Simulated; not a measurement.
`CCCCCCCCCCCCCC` with charge -1. Charge -1, multiplicity 2. Geometry PBE-D4/def2-SVP; atoms count from 1.

Cartesian coordinates in Å:
```
C 3.692 4.108 -4.608
C 2.255 3.613 -4.425
C 2.061 2.662 -3.236
C 0.603 2.205 -3.072
C 0.309 1.362 -1.825
C 1.085 0.040 -1.731
C 0.606 -0.904 -0.619
C 0.748 -0.343 0.804
C 0.491 -1.347 1.934
C -0.925 -1.942 1.987
C -1.122 -2.870 3.195
C -2.525 -3.463 3.371
C -3.697 -2.482 3.516
C -3.590 -1.482 4.673
H 4.393 3.255 -4.770
H 3.777 4.790 -5.491
H 4.040 4.671 -3.710
H 1.577 4.494 -4.295
H 1.922 3.096 -5.359
H 2.733 1.781 -3.369
H 2.401 3.166 -2.300
H 0.302 1.633 -3.983
H -0.044 3.114 -3.050
H -0.782 1.127 -1.797
H 0.505 1.979 -0.918
H 2.171 0.247 -1.585
H 1.009 -0.483 -2.714
H 1.178 -1.860 -0.679
H -0.457 -1.180 -0.812
H 1.781 0.071 0.911
H 0.063 0.526 0.937
H 0.678 -0.838 2.911
H 1.235 -2.178 1.870
H -1.153 -2.507 1.054
H -1.659 -1.103 2.025
H -0.832 -2.316 4.120
H -0.393 -3.716 3.098
H -2.517 -4.122 4.277
H -2.733 -4.139 2.503
H -3.847 -1.921 2.564
H -4.633 -3.082 3.664
H -3.423 -2.009 5.642
H -4.535 -0.888 4.766
H -2.746 -0.766 4.527
```

Single mean-field runs in def2-TZVP are fitted with def2-universal-jkfit. The highest occupied level of the relaxed charge -1 doublet lies above zero (up to 2.90 eV). By energy differences it is unbound by 2.05 eV (each at its own geometry, against the charge 0 singlet, at PBE0-D4/def2-TZVP) and held by the finite basis.

**Question.** Estimate the Mulliken populations of the heavy atoms from the PBE0/def2-TZVP orbitals of the program.

**Answer.** 
```
atom  charge (e)  spin (α − β)
  C1       -0.14         -0.21
  C2       -0.03         -0.10
  C3       -0.11         -0.12
  C4       -0.10         -0.04
  C5       -0.15         -0.04
  C6       -0.11         -0.07
  C7       -0.12         -0.07
  C8       -0.12         -0.07
  C9       -0.05         -0.08
 C10       -0.09         -0.17
 C11       -0.08         -0.08
 C12       -0.05         -0.09
 C13       -0.09         -0.08
 C14       -0.01         -0.36
```
Mulliken values depend strongly on the basis.

**Question.** Where does the spin sit?

**Answer.** Summed by element: C -1.58, H 2.58, of 1 unpaired in all. Largest on single atoms: C14 -0.36, C1 -0.21, H44 0.19.

**Question.** And the Mayer bond orders between heavy atoms (over 0.3)?

**Answer.** C1–C2 1.07 (1.53 Å); C2–C3 1.05 (1.53 Å); C3–C4 1.03 (1.54 Å); C4–C5 1.02 (1.53 Å); C5–C6 1.02 (1.54 Å); C6–C7 1.03 (1.53 Å); C7–C8 1.02 (1.54 Å); C8–C9 1.03 (1.53 Å); C9–C10 1.05 (1.54 Å); C10–C11 1.05 (1.54 Å); C11–C12 1.03 (1.53 Å); C12–C13 1.04 (1.53 Å); C13–C14 1.08 (1.53 Å).
